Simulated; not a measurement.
The numbers below are computed, except where a source is named.
Neutral actinium, configuration [Rn] 6d1 7s2 (the NIST ground configuration). Level of theory: scalar-relativistic Kohn-Sham, LDA (Slater exchange, Perdew-Wang correlation), spin-polarised, spherical densities, finite nucleus; open shells are filled with parallel spins first (spin-orbit coupling, left out, can overturn this in heavy ions); Fermi nuclear charge, rms radius 5.6697 fm; hard spherical wall at 20 bohr (a radial shooting solver on a logarithmic mesh with Libxc functionals).

Normalised radial functions P(r) = r R(r), r in bohr:

```
   r/bohr * 6p up, o 6d up (the largest magnitude, 0.832, reaches the edge; | marks zero, & curves that meet)
 0.001091                             &
 0.001527                             &
  0.00212                             &
 0.002967                             &
 0.004152                             o*
 0.005763                             o*
 0.008065                             o*
   0.0112                             o *
  0.01567                             o  *
  0.02175                             o   *
  0.03043                             |o   *
  0.04258                             | o *
  0.05912                             |* o
  0.08272                         *   |   o
   0.1148                      *      |  o
   0.1607                          *  o
   0.2249                         o   |      *
   0.3122                        o    |        *
   0.4368                          *  o
   0.6064               *             |      o
   0.8485                      *      |       o
    1.187                             o              *
    1.648                  o          |                          *
    2.307           o                 |                     *
    3.202           o                 |         *
     4.48                o            |  *
     6.22                      o      *
    8.704                           o *
    12.18                            o*
    16.91                             &
```

6p up: eigenvalue -20.363 eV, 4 radial nodes at r = 0.0622, 0.177, 0.411, 0.951 bohr, <r> = 1.98 bohr, 90 % of the charge inside 2.86 bohr. 6d up: eigenvalue -2.536 eV, 3 radial nodes at r = 0.162, 0.440, 1.17 bohr, <r> = 3.51 bohr, 90 % of the charge inside 5.50 bohr.

Timing: the run behind this took 0.32 s of wall time on one thread (processor not recorded).
